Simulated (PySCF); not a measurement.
PySCF calculation with structure optimised with GFN2-xTB and GIAO PBE0/pcSseg-1 shieldings; relativity neglected, fast rotation and ring inversion assumed for equivalent nuclei, no solvent model, one computed conformer.

References, each an isolated molecule treated in the same way: TMS for 1H and 13C. Shifts are as computed. Against solution values, carbons near 30 ppm lie about +3 ppm off and those near 130 ppm about +5 ppm. Of 1211 compounds with measured shifts, 218 miss one by over three times the rms of a fit or turn the order of signals round; such compounds aren't used in these exercises.

**Question.** Order these molecules by the shift of their most shielded carbon-bound hydrogen, lowest δ first.
A. CN(C)c1cpccp1
B. C=C1C[C@]1(C)c1ccccc1
C. C#C[P@H](=O)c1ccccc1
D. C#Cc1pc(C)oc1C=C

**Answer.** B (1.20 ppm, hydrogen on a three-membered-ring carbon), C (2.34 ppm, hydrogen on a terminal alkyne carbon), D (2.94 ppm, hydrogen on a methyl carbon on an aromatic ring), A (3.36 ppm, hydrogen on a methyl carbon bonded to N).

**Question.** Order these molecules by the shift of their most shielded carbon, lowest δ first.
A. C#Cc1pc(C)oc1C=C
B. COC(OC)OC
C. CN(C)c1cpccp1
D. C#C[P@H](=O)c1ccccc1

**Answer.** A (21.3 ppm, methyl carbon on an aromatic ring), C (44.3 ppm, methyl carbon bonded to N), B (53.3 ppm, methyl carbon bonded to O), D (86.2 ppm, alkyne carbon).

**Question.** How many 13C and 1H signals does each give (equivalence by symmetry and fast rotation, but not about amide C–N or C=N bonds)? `C#C[P@H](=O)c1ccccc1`, `C#Cc1pc(C)oc1C=C`, `C=Cc1cccc(C(=C)C)c1`, `C=C1C[C@]1(C)c1ccccc1`, `CN(C)c1cpccp1`, `COC(OC)OC`

**Answer.** C#C[P@H](=O)c1ccccc1: 6 C, 5 H; C#Cc1pc(C)oc1C=C: 8 C, 5 H; C=Cc1cccc(C(=C)C)c1: 11 C, 10 H; C=C1C[C@]1(C)c1ccccc1: 9 C, 8 H; CN(C)c1cpccp1: 5 C, 4 H; COC(OC)OC: 2 C, 2 H.

Run times: 6 timed runs behind this (PBE0/pcSseg-1 NMR shielding; inputs of 17 to 23 atoms) needed 17 s to 1.9 min of wall time each (median 54 s), on one thread of Arm Neoverse V2 or Intel Xeon Platinum 8375C (where recorded). Some hosts were shared with other jobs.
